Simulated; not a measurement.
Sb, charge +1, singlet (a state made from the parent by changing its charge) (core potentials on Sb); HF/def2-SVP.

Input for the program:
Input:
```yaml
crystal:
  periodic: [false, false, false]
  atoms:
    - {symbol: Sb, position_ang: [0.00000000, 0.00000000, 0.00000000]}
basis:
  gaussian:
    orbitals: def2-SVP
hamiltonian:
  xc: hf
total_charge: 1
```

Problem. Predict the main parts of the log of this run.

Solution. 
```
Functional definition: HF
153 factors; integrals over basis functions are off by at most 4.9e-5 eV
mean field evaluation 1: about -6500.4559 eV, gradient 5.4e0 eV
mean field evaluation 2: about -6500.4556 eV, gradient 5.4e0 eV
mean field evaluation 4: about -6500.5181 eV, gradient 2.1e-1 eV
mean field evaluation 8: about -6500.5182 eV, gradient 1.1e-5 eV
mean field evaluation 16: about -6500.5248 eV, gradient 4.1e-3 eV
mean field -6500.51815524 eV, -238.8896359955 hartree, gradient 1.1e-5 eV, S^2 0.000000; 3 other end points of the search recorded, 0 dependent functions left out
reference -6500.51815524 eV, -238.8896359955 hartree; 11, 11 occupied and 15, 15 virtual orbitals, 153 factors
Total energy: -6500.51815524 eV, -238.8896359955 hartree
```
